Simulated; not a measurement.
Species: Pa LXIX. Configuration: [Ar] 3d5 (the NIST ground configuration). All-electron calculation, scalar-relativistic Kohn-Sham, PBE, spin-unpolarised, spherical densities, finite nucleus; Fermi nuclear charge, rms radius 5.6995 fm. Program: a radial shooting solver on a logarithmic mesh with Libxc functionals.

Unscreened Slater integrals over Kohn-Sham orbitals (cm^-1). Empty in this configuration: 4s.

| integral | value |
|---|---|
| F0(3d,3d) | 1509500 |
| F2(3d,3d) | 779970 |
| F4(3d,3d) | 504510 |
| F0(3d,3p) | 1405500 |
| F2(3d,3p) | 674350 |
| G1(3d,3p) | 719610 |
| G3(3d,3p) | 482150 |
| F0(3d,3s) | 1416500 |
| G2(3d,3s) | 584700 |
| F0(3d,2p) | 1911200 |
| F2(3d,2p) | 576920 |
| G1(3d,2p) | 543660 |
| G3(3d,2p) | 312830 |
| F0(3d,4s) | 881150 |
| G2(3d,4s) | 87994 |
| F0(3p,3p) | 1346900 |
| F2(3p,3p) | 670660 |
| F0(3p,3s) | 1353300 |
| G1(3p,3s) | 882080 |
| F0(3p,2p) | 1789100 |
| F2(3p,2p) | 455890 |
| G0(3p,2p) | 184780 |
| G2(3p,2p) | 203580 |
| F0(3p,4s) | 863980 |
| G1(3p,4s) | 92166 |
| F0(3s,3s) | 1362800 |
| F0(3s,2p) | 1780400 |
| G1(3s,2p) | 186810 |
| F0(3s,4s) | 866040 |
| G0(3s,4s) | 70917 |
| F0(2p,2p) | 3721600 |
| F2(2p,2p) | 1748000 |
| F0(2p,4s) | 998740 |
| G1(2p,4s) | 56551 |
| F0(4s,4s) | 707480 |

Derived for the open shells (J is the average intra-shell exchange parameter used in DFT+U). 3d: Racah B = F2/49 - 5 F4/441 = 10200 cm^-1, C = 35 F4/441 = 40040 cm^-1, C/B = 3.93, F4/F2 = 0.647, J = (F2 + F4)/14 = 91750 cm^-1.

The run behind this took 0.08 s (wall time) on one thread (processor not recorded).
